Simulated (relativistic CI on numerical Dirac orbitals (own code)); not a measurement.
Forbidden lines of Ra²¹⁺

Computed by Dirac-Coulomb-Breit CI, separate exchange-only KLI orbitals for each configuration, model QED (radiative potential, 1s self-energy scaled to tabulated hydrogen-like ionisation energies), unscaled Slater integrals (own radial code, finite nucleus).

CI space (outside the closed core [Kr] 4d10): 4f14.5s2.5p5, 4f14.5s.5p6, 4f14.5s2.5p4.5d, 4f14.5s.5p5.5d, 4f14.5s2.5p4.5f, 4f13.5s2.5p6, 4f14.5s.5p5.5f, 4f14.5s2.5p4.5g, 4f14.5s2.5p4.6s, 4f14.5p6.5d, 4f14.5s.5p4.5d2, 4f14.5s.5p5.5g, 4f14.5p5.5d2, 4f14.5p4.5d3, 4f14.5p4.5d2.5f, 4f13.5p6.5d2. Double excitations out of closed p, d and f shells are left out; levels of such configurations are missing from the list, as are those of other unlisted configurations, and high levels can miss mixing partners. These lack a partner that the ground configuration has and come out too high: 4f14.5s2.5p4.5g, 4f14.5s2.5p4.6s.

```tsv
λ vac (nm)	Lower	Upper	Type	A (s⁻¹)	log gf
6.4268	4f14.5s2.5p4.5d 4D_5/2 [4]	4f14.5s.5p4.5d2 6G_9/2 [96]	E2	9.37e+06	-4.24
6.4826	4f14.5s2.5p4.5d 4F_7/2 [6]	4f14.5s.5p4.5d2 6G_9/2 [96]	E2	1.53e+07	-4.02
7.2488	4f14.5s2.5p5 2P°_3/2 [1]	4f13.5s2.5p6 2F°_7/2 [30]	E2	1.93e+06	-4.91
13.238	4f14.5s2.5p5 2P°_3/2 [1]	4f14.5s2.5p4.5d 2F_7/2 [9]	M2	1.89e+03	-7.40
23.242	4f14.5s2.5p4.5d 4D_5/2 [4]	4f14.5s2.5p4.5d 4D_7/2 [19]	M1	2.18e+04	-5.85
23.261	4f14.5s2.5p4.5d 2F_7/2 [9]	4f14.5s2.5p4.5d 2F_7/2 [27]	M1	1.17e+05	-5.12
23.543	4f14.5s2.5p4.5d 4F_9/2 [10]	4f14.5s2.5p4.5d 2F_7/2 [27]	E2	3.93e+04	-5.58
23.543	4f14.5s2.5p4.5d 4F_9/2 [10]	4f14.5s2.5p4.5d 2F_7/2 [27]	M1	3.41e+05	-4.64
24.621	4f14.5s2.5p4.5d 4D_3/2 [3]	4f14.5s2.5p4.5d 2G_7/2 [18]	E2	1.41e+04	-5.99
25.112	4f14.5s2.5p4.5d 2F_7/2 [9]	4f14.5s2.5p4.5d 2G_9/2 [22]	E2	3.46e+04	-5.48
25.112	4f14.5s2.5p4.5d 2F_7/2 [9]	4f14.5s2.5p4.5d 2G_9/2 [22]	M1	9.01e+04	-5.07
25.173	4f14.5s2.5p4.5d 4D_5/2 [4]	4f14.5s2.5p4.5d 2G_7/2 [18]	E2	2.75e+04	-5.68
25.173	4f14.5s2.5p4.5d 4D_5/2 [4]	4f14.5s2.5p4.5d 2G_7/2 [18]	M1	6.31e+04	-5.32
25.441	4f14.5s2.5p4.5d 4F_9/2 [10]	4f14.5s2.5p4.5d 2G_9/2 [22]	E2	5.16e+04	-5.30
25.441	4f14.5s2.5p4.5d 4F_9/2 [10]	4f14.5s2.5p4.5d 2G_9/2 [22]	M1	4.00e+05	-4.41
26.051	4f14.5s2.5p4.5d 4F_7/2 [6]	4f14.5s2.5p4.5d 2G_7/2 [18]	E2	5.14e+04	-5.38
26.051	4f14.5s2.5p4.5d 4F_7/2 [6]	4f14.5s2.5p4.5d 2G_7/2 [18]	M1	3.88e+05	-4.50
26.224	4f14.5s2.5p5 2P°_3/2 [1]	4f14.5s2.5p5 2P°_1/2 [2]	E2	1.16e+05	-5.62
26.224	4f14.5s2.5p5 2P°_3/2 [1]	4f14.5s2.5p5 2P°_1/2 [2]	M1	9.48e+05	-4.71
27.081	4f14.5s2.5p4.5d 2F_7/2 [9]	4f14.5s2.5p4.5d 4D_7/2 [19]	M1	2.63e+05	-4.64
27.461	4f14.5s2.5p4.5d 2D_5/2 [11]	4f14.5s2.5p4.5d 2F_7/2 [27]	E2	3.68e+04	-5.48
27.461	4f14.5s2.5p4.5d 2D_5/2 [11]	4f14.5s2.5p4.5d 2F_7/2 [27]	M1	8.85e+04	-5.10
27.463	4f14.5s2.5p4.5d 4F_9/2 [10]	4f14.5s2.5p4.5d 4D_7/2 [19]	E2	4.06e+04	-5.43
27.463	4f14.5s2.5p4.5d 4F_9/2 [10]	4f14.5s2.5p4.5d 4D_7/2 [19]	M1	3.87e+05	-4.46
29.738	4f14.5s2.5p4.5d 2F_7/2 [9]	4f14.5s2.5p4.5d 2G_7/2 [18]	M1	1.32e+04	-5.85
30.729	4f14.5s2.5p4.5d 2D_5/2 [13]	4f14.5s2.5p4.5d 2F_7/2 [27]	M1	2.77e+04	-5.50
32.948	4f14.5s2.5p4.5d 2D_5/2 [11]	4f14.5s2.5p4.5d 4D_7/2 [19]	M1	5.91e+04	-5.11
37.767	4f14.5s2.5p4.5d 2D_5/2 [13]	4f14.5s2.5p4.5d 4D_7/2 [19]	M1	1.65e+05	-4.55
163.98	4f14.5s2.5p4.5d 4D_5/2 [4]	4f14.5s2.5p4.5d 2F_7/2 [9]	M1	1.63e+03	-5.28
189.62	4f14.5s2.5p4.5d 4F_7/2 [6]	4f14.5s2.5p4.5d 4F_9/2 [10]	M1	1.74e+03	-5.03
```

Terms are leading LS components. Brackets give the number of a level in order of energy, since labels repeat. The list gives strong lines, with weight on those to low levels, among the lowest 200 of 1912 levels, so that lines to higher ones, which can be the strongest, are missing. Levels whose partners in the same complex of configurations lie outside the list can be far off, and so can their lines. Rates are taken at the computed energies, electric ones in the length gauge.

At this charge energies of transitions that change n are usually good to better than 1 %, and those within a shell (Δn = 0) to a few per cent.

LS names give the leading component of a level, which can be under half, so a name can repeat, a term be missing and a line seem to break the LS rules.

Cost: the run behind this needed 3.3 s (wall time) on one thread of Arm Neoverse N1. The host was shared with other jobs, which can slow a run.
